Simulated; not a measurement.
Harmonic frequencies (cm⁻¹) at PBE0-D4/def2-TZVP from the program: 98, 100, 134, 138, 153, 188, 188, 314, 316, 434, 435, 435, 460, 466, 466, 481, 498, 626, 633, 633, 634, 1537, 1538, 1538, 1541, 3558, 3558, 3558, 3560, 3652, 3652, 3653, 3653.

Each molecule was computed in one conformer, which needn't be the lowest.

**Question.** Which molecule is it?
A. `C[N](C)[Zr]([NH2])([OH])[I]`
B. `[NH2][Zr]([NH2])([NH2])[I]`
C. `[NH2][Zr]([NH2])([NH2])[NH2]`
D. `C[NH][Zr]([Cl])([Cl])[Cl]`

**Answer.** C.

Wall-clock times of runs on species here: PBE0-D4/def2-TZVP vibrational analysis (4 runs), 2.3 to 9.3 min each. They ran on one NVIDIA H100 GPU, with 2 to 4 threads of AMD EPYC 7R13 (where recorded). Some shared hosts and GPUs; development build.
